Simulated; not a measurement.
Reactions of Cl2HIn (`[Cl][InH][Cl]`).

Gas-phase electronic energies from the program, PBE0-D4/def2-TZVP geometries. CCSD(T)/CBS adds triple-zeta CCSD(T) − MP2 to the extrapolated MP2 energy (def2 sets, frozen cores). This one scheme is used for every species. DFT in def2-TZVPP. def2 core potentials past Kr. For In, Se outer-core shells are correlated without core-valence functions, which leaves a few kJ/mol of doubt a bond. Scalar relativity is left out up to krypton. One conformer a species, not always the lowest.

```
                                                                            reaction  B2PLYP (kJ/mol)  HF/CBS(def2) (kJ/mol)  PBE0-D4 (kJ/mol)  MP2/CBS(def2) (kJ/mol)  CCSD(T)/CBS(def2) (kJ/mol)
`[Cl][InH][Cl]` + `[OH][AlH][SiH2][SeH]` → `[Cl][In]([Cl])[SeH]` + `[OH][AlH][SiH3]`              -47                    -52               -38                     -45                         -44
       `[Cl][InH][Cl]` + `C[Se][In]([F])[F]` → `C[Se][InH][Cl]` + `[F][In]([F])[Cl]`               17                     16                16                      14                          14
                    `[Cl][InH][Cl]` + `OC=C(Cl)Cl` → `[OH][InH][Cl]` + `ClC=C(Cl)Cl`               88                    118                97                      76                          84
                                       `[Cl][InH][Cl]` + H₂O → `[OH][InH][Cl]` + HCl               80                     99                87                      84                          82
```

Largest T1 diagnostic: 0.016, for `[F][In]([F])[Cl]`.

Wall-clock times of runs on species here (2 to 9 atoms): PBE0-D4/def2-TZVPP single point (12 runs), 0.2 to 4.2 s each; PBE0-D4/def2-TZVP relaxation (12 runs), 0.65 s to 1.9 min each; CCSD(T)/def2-TZVPP single point (12 runs), 0.25 s to 4.2 min each; PBE0-D4/def2-TZVP vibrational analysis (12 runs), 0.8 s to 2.7 min each. They ran on 2 to 4 threads of Arm Neoverse V1 or Arm Neoverse V2 (where recorded). Some hosts were shared, and the program was a development build.
